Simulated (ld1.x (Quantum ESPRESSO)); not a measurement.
What one change does to a pseudopotential (thorium (Th), TM)

* Element: thorium
* Generator: ld1.x (Quantum ESPRESSO) 7.5
* Type: norm-conserving Troullier–Martins (Kleinman–Bylander form)
* Functional: PBEsol
* Relativity: scalar-relativistic
* Frozen core: [Xe] 4f14 5d10 6s2
* Valence charge: 10
* Reference configuration: 5f0 6p6 6d2 7s2 7p0
* Partial waves: 6p (bound): rc 3.05 bohr; 6d (bound): rc 2.55 bohr; 5f (bound, empty): rc 1.90 bohr; 7s (bound): rc 2.80 bohr
* Local potential: the s channel
* Core correction: Bessel-smoothed model core, default radius (core density twice the valence density)

All-electron outer shells of the reference configuration (PBEsol, scalar-relativistic, ld1.x):

| shell | level (eV) | outermost node (bohr) | outermost maximum (bohr) |
| --- | --- | --- | --- |
| 5d | -90.87 | 0.44 | 0.83 |
| 6s | -45.96 | 0.81 | 1.40 |
| 6p | -23.35 | 0.93 | 1.67 |
| 7s | -4.45 | 1.82 | 3.53 |
| 5f | -3.84 | 0.46 | 1.15 |
| 6d | -3.10 | 1.13 | 2.43 |
| 7p | -1.23 | 2.27 | 4.83 |

Change: wave 7s (bound): rc 2.80 bohr becomes 7s (bound): rc 3.18 bohr.

Cutoffs: the cutoffs (Ry, on a coarse ladder) from which the occupation-weighted sum of valence levels, in a spherical-Bessel basis at the reference potential, stays within 10 and 1 mRy of its value at 400 Ry; they do not see the model core or the augmentation charge, which bear on the density cutoff. Errors are all-electron minus pseudo energies relative to the spin-unpolarised reference configuration.

Question: Predict the effect on cutoff, ghosts and configuration errors.

Answer: The potential gets softer (15 Ry and 30 Ry → 10 Ry and 18 Ry); of the 7 tests that both files solve, the error grows in 6 and shrinks in 0 by more than 15 % and 0.3 meV (median size 28.1 → 33.8 meV); neither file shows a bound ghost. A larger radius leaves more room for a smooth pseudo-wave, so fewer plane waves are needed. More of the atom is replaced by a form fitted at one configuration, so other configurations suffer.

```csv
quantity,base,changed
"cutoff, loose",15 Ry,10 Ry
"cutoff, tight",30 Ry,18 Ry
loose cutoff by channel (10 mRy a level),"p 8 Ry, d 8 Ry, s 8 Ry","p 8 Ry, d 8 Ry, s 6 Ry"
bound ghosts,none,none
"error for 5f0 6p6 6d2 7s1 7p0, meV [ΔE 6.93 eV]",-0.6,-4.6
"error for 5f0 6p6 6d2 7s0 7p0, meV [ΔE 19.13 eV]",-21,-29
"error for 5f0 6p6 6d1 7s0 7p0, meV [ΔE 37.94 eV]",-36,-34
"error for 5f0 6p6 6d3 7s1 7p0, meV [ΔE 1.44 eV]",-12,-17
"error for 5f1 6p6 6d2 7s0 7p0, meV [ΔE 7.99 eV]",-308,-462
"error for 5f0 6p6 6d3 7s0 7p0, meV [ΔE 7.85 eV]",-28,-42
"error for 5f0 6p6 6d2 7s0 7p1, meV [ΔE 10.99 eV]",-397,-522
```

Base: The cutoffs count occupied waves only; the empty 5f level needs 70 Ry at the loose tolerance. Changed file: The cutoffs count occupied waves only; the empty 5f level needs 70 Ry at the loose tolerance.

Time and hardware: of two timed runs behind this, the shorter took 1.9 s of wall time and the longer 2.7 s, on one thread (processor not recorded).
